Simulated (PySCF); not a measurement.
How methods differ on the ionisation energy of Lr⁶⁸⁺

Lr⁶⁸⁺ [Ar] 3d10 4s2 4p5 [4p1/2^2 4p3/2^3, M_J = 3/2] → Lr⁶⁹⁺ [Ar] 3d10 4s2 4p4 [4p1/2^2 4p3/2^2, M_J = 2], as a difference of total energies. All numbers are calculated (PySCF 2.14, the two-component X2C-1e Hamiltonian, in an even-tempered Gaussian basis (15 s from 14 bohr⁻², ratio 2.8; 14 p from 18 bohr⁻², ratio 2.8; 9 d from 31 bohr⁻², ratio 2.8; 4 f from 75 bohr⁻², ratio 3)). Correlated levels: [Ne] frozen; the 74 highest virtual spinors dropped. "Screened" scales the spin-orbit matrix elements by Boettger's factors to mimic the two-electron term; Breit and QED terms are absent.

```tsv
method	ionisation energy (eV)
GHF (screened spin-orbit)	5063.4
GMP2 (screened spin-orbit)	5064.8
```

Breit and QED terms and the two-electron picture change are absent.

The labels give the starting determinants; with spin-orbit coupling the two ends relaxed to ⟨J²⟩ = 3.75, ⟨L²⟩ = 2.31, ⟨S²⟩ = 1.06 and ⟨J²⟩ = 6.00, ⟨L²⟩ = 3.57, ⟨S²⟩ = 1.62.

For comparison: 5070 ± 50 eV (theoretical estimate listed by NIST; NIST Atomic Spectra Database, ionization energies).
